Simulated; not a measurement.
Species: Hs. Configuration: [Rn] 5f14 6d4 7s2 7p2 (not the ground configuration). Calculated with a radial shooting solver on a logarithmic mesh with Libxc functionals: scalar-relativistic Kohn-Sham, exchange-only PBE, spin-polarised, spherical densities, finite nucleus; open shells are filled with parallel spins first (spin-orbit coupling, left out, can overturn this in heavy ions); Fermi nuclear charge, rms radius 5.97 fm (estimated from 0.836 A^(1/3) + 0.57 fm).

Unscreened Slater integrals over Kohn-Sham orbitals (cm^-1). They are taken over the spin-up orbitals.

integral    value
F0(7p,7p)   49836
F2(7p,7p)   26501
F0(7p,6d)   61525
F2(7p,6d)   21099
G1(7p,6d)   11301
G3(7p,6d)  8538.5
F0(7p,7s)   58524
G1(7p,7s)   28202
F0(7p,5f)   65786
F2(7p,5f)  8202.1
G2(7p,5f)  1864.4
G4(7p,5f)  1678.3
F0(6d,6d)  103620
F2(6d,6d)   54818
F4(6d,6d)   36511
F0(6d,7s)   85975
G2(6d,7s)   31280
F0(6d,5f)  130370
F2(6d,5f)   38140
F4(6d,5f)   18941
G1(6d,5f)   14290
G3(6d,5f)   12310
G5(6d,5f)  9769.1
F0(7s,7s)   76841
F0(7s,5f)   98102
G3(7s,5f)  4485.1
F0(5f,5f)  247140
F2(5f,5f)  125120
F4(5f,5f)   82964
F6(5f,5f)   61459

Derived for the open shells (J is the average intra-shell exchange parameter used in DFT+U). 6d: Racah B = F2/49 - 5 F4/441 = 704.8 cm^-1, C = 35 F4/441 = 2898 cm^-1, C/B = 4.11, F4/F2 = 0.666, J = (F2 + F4)/14 = 6524 cm^-1. 7p: J = F2/5 = 5300 cm^-1.

Timing: the run behind this needed 0.49 s on one thread (processor not recorded).
